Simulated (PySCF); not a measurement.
Dipole moment (D) of eight compounds of closed-shell metals: PBE beside B3LYP, computed with PySCF for isolated molecules in the bases named; differences from unrounded values. The eight are the first of their class met in an unordered collection, after screening for sound electronic states; none was chosen by its value, except that the dipole had to exceed 0.05 D. Each molecule has one DFT geometry for both levels.

```csv
molecule,basis,B3LYP,PBE,difference
"GaClBr2, SMILES [Cl][Ga]([Br])[Br]",def2-TZVP,0.34,0.35,0.00
"Ga(Cl)2(SH) (Cl2GaHS), SMILES [SH][Ga]([Cl])[Cl]",def2-TZVP,1.48,1.46,-0.02
"Ga(H)2(Me)(PH3) (CH₈GaP), SMILES P.[GaH2][CH3] (of its parts, which are bonded in the computed structure), neutral, multiplicity 1",def2-TZVP,3.59,3.54,-0.06
"Ga(H)(Me)2 (C₂H₇Ga), SMILES [CH3][GaH][CH3]",def2-TZVPD,0.58,0.61,0.03
"Al(H)2(F)(HNMe2) (C2H9AlFN), SMILES CNC.[F][AlH2] (of its parts, which are bonded in the computed structure), neutral, multiplicity 1",def2-TZVP,5.61,5.51,-0.09
"Ga(Cl)(OH)2(SH2) (ClGaH4O2S), SMILES S.[OH][Ga]([Cl])[OH] (of its parts, which are bonded in the computed structure), neutral, multiplicity 1",def2-TZVP,2.26,2.30,0.03
"Al(F)(GeH3)(Me) (CH₆AlFGe), SMILES [CH3][Al]([F])[GeH3]",def2-TZVP,1.77,1.74,-0.03
"AlBH₄O₄, SMILES O[B](O)[Al]([OH])[OH]",def2-TZVP,0.88,0.95,0.07
```

PBE lies below B3LYP in 4 and above it in 3 of the eight; the mean signed difference is -0.01 and the largest -0.09 D.
